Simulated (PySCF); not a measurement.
Predicted microwave data (PBE0/def2-SVPD in PySCF (dipole) on a GFN2-xTB geometry, gas phase) for one isomer of C6H10O2:

```
Rotational constants : A = 3999, B = 1223, C = 1122 MHz
Dipole components    : |μa| = 1.26 D, |μb| = 1.37 D, |μc| = 1.17 D
Inertial defect      : -89.28 u·Å²
κ                    : -0.93
```

Question: Which structure is it? (One computed conformer of each.)
A. `[CH3:1][C:2](=[O:3])[O:4][C@@H:5]1[CH2:6][C@@H:7]1[CH3:8]` with C1–C2–O4–C5 180°, C2–O4–C5–C6 -162°
B. `[CH:1]#[C:2][CH2:3][CH2:4][O:5][CH2:6][O:7][CH3:8]` with C2–C3–C4–O5 73°, C3–C4–O5–C6 -178°, C4–O5–C6–O7 -67°, O5–C6–O7–C8 -67°
C. `[CH2:1]=[C:2]([CH2:3][CH3:4])[C:5](=[O:6])[O:7][CH3:8]` with C1–C2–C3–C4 -105°, C1–C2–C5–O6 9°, C2–C5–O7–C8 180°
D. `[CH3:1][CH2:2][C:3](=[O:4])[O:5][CH:6]1[CH2:7][CH2:8]1` with C1–C2–C3–O4 -28°, C2–C3–O5–C6 178°, C3–O5–C6–C7 -146°
E. `[O:1]=[CH:2][C@@H:3]1[CH2:4][CH2:5][CH2:6][O:7][CH2:8]1` with O1–C2–C3–C4 -86°, C2–C3–C4–C5 -69°, C3–C4–C5–C6 -52°, C4–C5–C6–O7 56°, C5–C6–O7–C8 -61°
F. `[CH3:1][CH:2]([CH3:3])[C@@H:4]1[CH2:5][O:6][C:7]1=[O:8]` with C1–C2–C4–C5 166° (alpha-isopropyl-beta-propiolactone)

Answer: A. It is CC(=O)O[C@@H]1C[C@@H]1C, a near-prolate asymmetric top, point group C1. The candidates at the same level (rigid rotor, commonest isotopes):

| SMILES | A (MHz) | B (MHz) | C (MHz) | μa (D) | μb (D) | μc (D) | Δ (u·Å²) | point group | rotor |
| --- | --- | --- | --- | --- | --- | --- | --- | --- | --- |
| CCC(=O)OC1CC1 | 6146 | 990.8 | 936.7 | 0.87 | 1.81 | 0.08 | -52.77 | C1 | near-prolate asymmetric top |
| CC(C)[C@@H]1COC1=O | 3276 | 1681 | 1184 | 3.22 | 2.77 | 0.64 | -27.98 | C1 | asymmetric top |
| O=C[C@@H]1CCCOC1 | 3487 | 1651 | 1412 | 2.74 | 0.59 | 1.38 | -93.03 | C1 | asymmetric top |
| C#CCCOCOC | 6003 | 860.0 | 817.3 | 0.56 | 0.60 | 0.03 | -53.49 | C1 | near-prolate asymmetric top |
| C=C(CC)C(=O)OC | 2845 | 1677 | 1166 | 0.71 | 1.74 | 0.69 | -45.63 | C1 | asymmetric top |
| CC(=O)O[C@@H]1C[C@@H]1C | 3999 | 1223 | 1122 | 1.26 | 1.37 | 1.17 | -89.28 | C1 | near-prolate asymmetric top |

`CCC(=O)OC1CC1` has A 54 % too high; `C=C(CC)C(=O)OC` has B 37 % too high; `CC(C)[C@@H]1COC1=O` has B 37 % too high; `O=C[C@@H]1CCCOC1` has B 35 % too high; `C#CCCOCOC` has A 50 % too high. No structure here is proved a minimum.

Time and hardware: 6 timed runs behind this (TDDFT PBE0/def2-SVPD; inputs of 18 atoms) took 40 to 57 s of wall time each (median 52 s), on one thread of various Arm Neoverse and Intel Xeon processors (where recorded). Some hosts were shared, so the times are rough.
